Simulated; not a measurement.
Task: Ionisation of neutral berkelium, [Rn] 5f9 7s2, to [Rn] 5f9 7s1 as the strength of local exchange is varied. Calculated with a radial shooting solver on a logarithmic mesh with Libxc functionals: scalar-relativistic Kohn-Sham, Slater X-alpha exchange (alpha = 2/3 is LDA exchange), no correlation, spin-polarised, spherical densities, finite nucleus; open shells are filled with parallel spins first (spin-orbit coupling, left out, can overturn this in heavy ions); Fermi nuclear charge, rms radius 5.82 fm (estimated from 0.836 A^(1/3) + 0.57 fm).

alpha  E(Bk) (hartree)  exchange (hartree)  IE (eV)  -e of the level emptied (eV)  <r> of it (bohr)
0.76       -32092.1998           -564.5778    5.725                    3.536 (7s)             4.044
0.853      -32161.9871           -635.1186    6.147                    3.979 (7s)             3.943
0.883      -32184.5332           -657.9405    6.287                    4.127 (7s)             3.912
0.904      -32200.3254           -673.9351    6.387                    4.233 (7s)             3.890
0.952      -32236.4525           -710.5540    6.618                    4.479 (7s)             3.841
1.011      -32280.9168           -755.6785    6.909                    4.790 (7s)             3.783
?          -32022.5731           -494.3502    5.326                    3.122 (7s)             4.147

Which alpha was used in the last row?

Result: alpha = 0.667. NIST Atomic Spectra Database: 6.198 eV (measured). The Delta-SCF value meets it near alpha = 0.86. Open shells are spherical and high-spin; term and fine-structure splittings are not resolved. Spin-orbit splitting is averaged out at the scalar-relativistic level.

Timing: 14 timed runs behind this took 0.43 to 0.59 s of wall time each (median 0.45 s), on one thread (processor not recorded).
